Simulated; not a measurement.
Gas-phase electronic energies from the program, PBE0-D4/def2-TZVP geometries. CBS: MP2 limit from def2 TZ/QZ plus the TZ coupled-cluster correction, frozen cores. This one scheme is used for every species. Functionals use def2-TZVPP. B3LYP here is the variant with VWN-RPA as its local correlation; programs differ in this. One conformer a species, not always the lowest.

Consider the ligand exchange at the Si–O bond: `CO[SiH2][SiH](O)F` + NH₃ → `N[SiH2][SiH](O)F` + CH₃OH.

| level | ΔE (kJ/mol) | difference from CCSD(T)/CBS |
| --- | --- | --- |
| PBE-D4 | 35.6 | -8.6 |
| r2SCAN-D4 | 41.3 | -2.9 |
| PBE0-D4 | 37.9 | -6.3 |
| B3LYP-D4 | 45.0 | 0.8 |
| ωB97X-V | 42.9 | -1.3 |
| ωB97M-V | 41.2 | -3.0 |
| B2PLYP | 45.5 | 1.3 |
| PBE | 35.4 | -8.8 |
| r2SCAN | 41.0 | -3.2 |
| PBE0 | 37.5 | -6.7 |
| B3LYP | 44.7 | 0.5 |
| HF/def2-TZVPP | 54.2 | 10.0 |
| MP2/def2-TZVPP | 45.0 | 0.8 |
| SCS-MP2/def2-TZVPP | 47.1 | 2.9 |
| CCSD/def2-TZVPP | 45.8 | 1.6 |
| CCSD(T)/def2-TZVPP | 44.4 | 0.2 |
| HF/def2-QZVPP | 55.4 | 11.2 |
| MP2/def2-QZVPP | 45.3 | 1.1 |
| SCS-MP2/def2-QZVPP | 47.2 | 3.0 |
| HF/CBS(def2) | 55.5 | 11.3 |
| MP2/CBS(def2) | 44.9 | 0.7 |
| CCSD/CBS(def2) | 45.6 | 1.4 |
| CCSD(T)/CBS | 44.2 | 0 |

Largest T1 diagnostic among the species: 0.012.

In def2-TZVPP, CCSD(T) changes the Hartree–Fock value by −9.9 kJ/mol (the triples alone add −1.4 kJ/mol) and MP2 changes it by −9.2 kJ/mol.

CCSD(T)/CBS has its own doubt, a few kJ/mol and more with outer-core shells, so smaller differences from it don't rank the levels.

Wall times of runs on species here (4 to 13 atoms): PBE-D4/def2-TZVPP single point (4 runs), 1.1 to 3.3 s each on 2 to 4 threads, plus one NVIDIA H100 GPU for one of the runs; CCSD(T)/def2-QZVPP single point (2 runs), 10 to 87 s each on 2 threads. They ran on AMD EPYC 7R13 or Arm Neoverse V2 (where recorded). Some hosts and some GPUs were shared with other jobs. The program was a development build.
